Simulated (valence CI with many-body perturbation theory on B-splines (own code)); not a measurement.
# E1 transitions of Ac25+

Computed by configuration interaction combined with many-body perturbation theory (CI+MBPT): four valence electrons over a frozen Dirac-Fock core [Kr] 4d10 4f14, a basis of 11 s, 11 p, 10 d, 8 f, 5 g, 2 h functions for each j, with the one-electron correlation potential Σ1, the two-electron term Σ2, the three-electron term Σ3, Breit, model QED; selected CI, second order for the rest, scaled by the run's own slope (own B-spline code, finite nucleus).

No measured spectrum was set against this ion. As an estimate, levels hold to about 250 cm⁻¹ or 0.2 % of their energy and the worst to 1 %, as in measured heavy ions of charge 2 to 7. The list stops below the first excitations out of the core.

Lines 1 to 8 of 8 in falling wavelength, among levels below 1006400 cm⁻¹, chosen from the strongest by gf and those to the six lowest levels. Wavelengths and rates use the calculated energies, so an error of 2000 cm⁻¹ moves a line at 370.9 nm by 7.4 % and its rate by three times that or more. Electric multipoles are in the length gauge, E1 and E2 with the static RPA response of the core. Weak lines are less certain than strong ones. Lines between different terms over intervals too small for the method are left out, as are lines whose strength nearly cancels. The highest levels of a list are the least certain.

Levels are named by their leading jj configuration (3d3/2^4 stands for four electrons in 3d with j = 3/2), which in mixed levels can hold well under half, so a name can repeat and another be missing.

```json
{"λ vac (nm)": "370.9", "Upper": "(5s 5p1/2^2 5p3/2) J=2", "Lower": "(5s^2 5p3/2^2) J=2", "A (s⁻¹)": "1.28e+04", "S (a.u.) with core polarisation": "1.61e-03", "S without": "1.93e-03"}
{"λ vac (nm)": "205.7", "Upper": "(5s 5p1/2^2 5p3/2) J=1", "Lower": "(5s^2 5p3/2^2) J=0", "A (s⁻¹)": "5.16e+04", "S (a.u.) with core polarisation": "6.65e-04", "S without": "8.08e-04"}
{"λ vac (nm)": "109.6", "Upper": "(5s 5p1/2^2 5p3/2) J=1", "Lower": "(5s^2 5p3/2^2) J=2", "A (s⁻¹)": "1.41e+06", "S (a.u.) with core polarisation": "2.76e-03", "S without": "3.33e-03"}
{"λ vac (nm)": "21.69", "Upper": "(5s 5p1/2^2 5p3/2) J=2", "Lower": "(5s^2 5p1/2 5p3/2) J=2", "A (s⁻¹)": "6.23e+09", "S (a.u.) with core polarisation": "1.57e-01", "S without": "1.90e-01"}
{"λ vac (nm)": "20.80", "Upper": "(5s 5p1/2^2 5p3/2) J=2", "Lower": "(5s^2 5p1/2 5p3/2) J=1", "A (s⁻¹)": "7.55e+09", "S (a.u.) with core polarisation": "1.68e-01", "S without": "2.04e-01"}
{"λ vac (nm)": "19.04", "Upper": "(5s 5p1/2^2 5p3/2) J=1", "Lower": "(5s^2 5p1/2 5p3/2) J=2", "A (s⁻¹)": "2.07e+10", "S (a.u.) with core polarisation": "2.11e-01", "S without": "2.55e-01"}
{"λ vac (nm)": "18.35", "Upper": "(5s 5p1/2^2 5p3/2) J=1", "Lower": "(5s^2 5p1/2 5p3/2) J=1", "A (s⁻¹)": "5.32e+09", "S (a.u.) with core polarisation": "4.87e-02", "S without": "5.85e-02"}
{"λ vac (nm)": "10.38", "Upper": "(5s 5p1/2^2 5p3/2) J=1", "Lower": "(5s^2 5p1/2^2) J=0", "A (s⁻¹)": "1.84e+11", "S (a.u.) with core polarisation": "3.04e-01", "S without": "3.63e-01"}
```

A run of the calculation behind this took 1.8 min of wall time on one thread of Arm Neoverse V1. The host was shared, so the time is rough.
